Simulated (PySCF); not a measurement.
Isomers of C2H7NSi, mass 73.035 u with the commonest isotopes. Theory: PBE0-D3(BJ)/def2-SVP geometry optimisation, gas phase (PySCF 2.14.0). One conformer each, none proved a minimum here; rigid rotors.

Question: Order these by dipole moment, largest first.
A. `C/C=N\[SiH3]`
B. `[CH2:1]=[CH:2][SiH2:3][NH2:4]` with C1–C2–Si3–N4 125°, C2–Si3–N4–H 161° and -58°
C. `C/N=C/[SiH3]`

Answer: A (2.15 D), C (1.49 D), B (1.15 D).

Question: Order these by rotational constant C, smallest first.
A. `[CH2:1]=[CH:2][SiH2:3][NH2:4]` with C1–C2–Si3–N4 125°, C2–Si3–N4–H 161° and -58°
B. `[CH2:1]=[N:2][SiH2:3][CH3:4]` with C1–N2–Si3–C4 122°
C. `N(=C\[SiH3])/C`
D. `C/C=N\[SiH3]`

Answer: C (2356 MHz), D (2806 MHz), A (2885 MHz), B (3015 MHz).

Question: Order these by rotational constant B, largest first.
A. `[CH2:1]=[N:2][SiH2:3][CH3:4]` with C1–N2–Si3–C4 122°
B. `C/N=C/[SiH3]`
C. `[CH2:1]=[CH:2][SiH2:3][NH2:4]` with C1–C2–Si3–N4 125°, C2–Si3–N4–H 161° and -58°

Answer: A (3323 MHz), C (3119 MHz), B (2443 MHz).

| SMILES | point group | Ia (u·Å²) | Ib (u·Å²) | Ic (u·Å²) | κ | μa (D) | μb (D) | μc (D) |
| --- | --- | --- | --- | --- | --- | --- | --- | --- |
| C=C[SiH2]N | C1 | 33.13 | 162.02 | 175.18 | -0.96 | 0.47 | 0.75 | 0.74 |
| C=N[SiH2]C | C1 | 34.59 | 152.10 | 167.61 | -0.95 | 0.11 | 0.11 | 1.12 |
| C/N=C/[SiH3] | near Cs | 16.77 | 206.84 | 214.51 | -0.99 | 0.92 | 1.17 | 0.01 |
| C/C=N\[SiH3] | Cs | 34.48 | 154.75 | 180.12 | -0.92 | 1.85 | 1.10 | 0.00 |

Timing: 4 timed runs behind this (PBE0-D3(BJ)/def2-SVP geometry optimisation; inputs of 11 atoms) needed 16 to 23 s of wall time each, on one thread of Arm Neoverse V1 (where recorded). Some hosts were shared with other jobs.
